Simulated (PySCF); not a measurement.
# Vertical excitation energies

Compound: mer-W(AsH3)3(CO)3, C₃H₉As₃O₃W (singlet state).
SMILES: `[O+]#[C-]->[W](<-[AsH3])(<-[AsH3])(<-[AsH3])(<-[C-]#[O+])<-[C-]#[O+]`

Method: TDDFT B3LYP/def2-SVPD, vertical, gas phase, core orbitals frozen in the response, def2 core potentials past Kr (PySCF 2.14.0, density-fitted response routines). Geometry: PBE0-D3(BJ)/def2-SVP; no solvent, vibrations or thermal averaging. Spin–orbit coupling is left out.

Q: What does the calculation give for the low-lying excited states?

A: 

| state | λ (nm) | E (eV) | f | main configurations (H = HOMO, L = LUMO) |
| --- | --- | --- | --- | --- |
| S1 | 404.1 | 3.07 | 0.0036 | H→L (95%) |
| S2 | 400.5 | 3.10 | 0.0048 | H→L+1 (96%) |
| S3 | 393.1 | 3.15 | 0.0000 | H-1→L+1 (82%), H-1→L (10%) |
| S4 | 379.0 | 3.27 | 0.0009 | H-1→L (50%), H-2→L+1 (39%) |
| S5 | 368.3 | 3.37 | 0.0000 | H-2→L (86%) |
| S6 | 327.0 | 3.79 | 0.0002 | H→L+2 (61%), H→L+3 (34%) |
| S7 | 310.5 | 3.99 | 0.0031 | H→L+3 (58%), H→L+2 (33%) |
| S8 | 303.6 | 4.08 | 0.011 | H-1→L+2 (41%), H-1→L+4 (17%), H→L+4 (16%) |
| S9 | 301.5 | 4.11 | 0.0053 | H→L+4 (36%), H-1→L+4 (16%), H-2→L+2 (13%) |
| S10 | 300.8 | 4.12 | 0.012 | H-1→L+2 (39%), H-1→L+3 (21%), H-1→L+4 (11%) |

Triplets, Tamm–Dancoff:

| state | E (eV) | λ (nm) | main configurations (H = HOMO, L = LUMO) |
| --- | --- | --- | --- |
| T1 | 2.82 | 440.2 | H-1→L (89%) |
| T2 | 2.92 | 424.0 | H→L (97%) |
| T3 | 2.98 | 416.6 | H-1→L+1 (77%), H-2→L (11%) |
| T4 | 3.00 | 413.1 | H→L+1 (92%) |

The lowest singlet lies at 3.07 eV (404 nm, visible) and is very weak; its leading configuration is HOMO→LUMO (95%). The strongest level in the table is S9/S10 at 4.11 eV (301 nm, f = 0.017 summed). It is the last of those listed, so stronger ones may follow. S9/S10 lie within about 0.01 eV of each other. For S1 the Löwdin share of tungsten is 55% in HOMO and at most 14% in LUMO. Orbital energies (eV): HOMO-3 -8.53, HOMO-2 -5.92, HOMO-1 -5.72, HOMO -5.50, LUMO -1.48, LUMO+1 -1.42, LUMO+2 -0.72. Of the 10 states listed, 2 reach f = 0.01 and 3 stay under 0.0005. The listed states span 1.05 eV, and the widest gap between neighbours is 0.43 eV (S5 to S6). 3 computed singlets (S1 to S3) lie in the visible range (380 to 750 nm), the largest f among them at 400 nm, f = 0.0048; light of that wavelength is violet, and its complementary colour is yellow-green; a Tamm–Dancoff triplet lies at 440 nm, without intensity as long as spin–orbit coupling is left out. Orbitals of the list HOMO-3 to LUMO+2 that lie within 0.01 eV of each other are written together with a slash and their weights summed (≥ marks a lower bound); for degenerate orbitals outside that list single weights are arbitrary. Only the lowest 10 singlets were computed, as vertical energies without vibronic structure.

Cost: the TDDFT B3LYP/def2-SVPD run behind this (19 atoms in its input) needed 2.1 min of wall time on 2 threads of AMD EPYC 9R45, with a peak memory of 2.6 GiB. The host was shared, so the time is rough.
